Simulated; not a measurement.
The same group exchange along the group O, S, Te.

Calculated with an electronic-structure code (gas phase, PBE0-D4/def2-TZVP geometries, no zero-point term in ΔE). CCSD(T)/CBS adds triple-zeta CCSD(T) − MP2 to the extrapolated MP2 energy (def2 sets, frozen cores). This one scheme is used for every species. DFT in def2-TZVPP. def2 core potentials past Kr. For Te outer-core shells are correlated without core-valence functions, which leaves a few kJ/mol of doubt a bond. One conformer a species, not always the lowest.

```
                                                          reaction  CCSD/CBS(def2) (kcal/mol)  B2PLYP (kcal/mol)  CCSD(T)/CBS(def2) (kcal/mol)
     `[CH3][AlH][O][SiH3]` + `C#C` → `C#[C][AlH][CH3]` + `O[SiH3]`                       24.7               24.6                          24.2
     `[CH3][AlH][S][SiH3]` + `C#C` → `C#[C][AlH][CH3]` + `[SiH3]S`                       15.2               13.8                          15.6
`[CH3][AlH][Te][SiH3]` + `C#C` → `C#[C][AlH][CH3]` + `[SiH3][TeH]`                       16.0               14.2                          16.5
```

Largest T1 diagnostic: 0.013, for `C#C`.

Wall times of runs on species here: PBE0-D4/def2-TZVP vibrational analysis (6 runs), 6 s to 3.6 min each. They ran on 2 threads of AMD EPYC 7R13 (where recorded). Some shared hosts; development build.
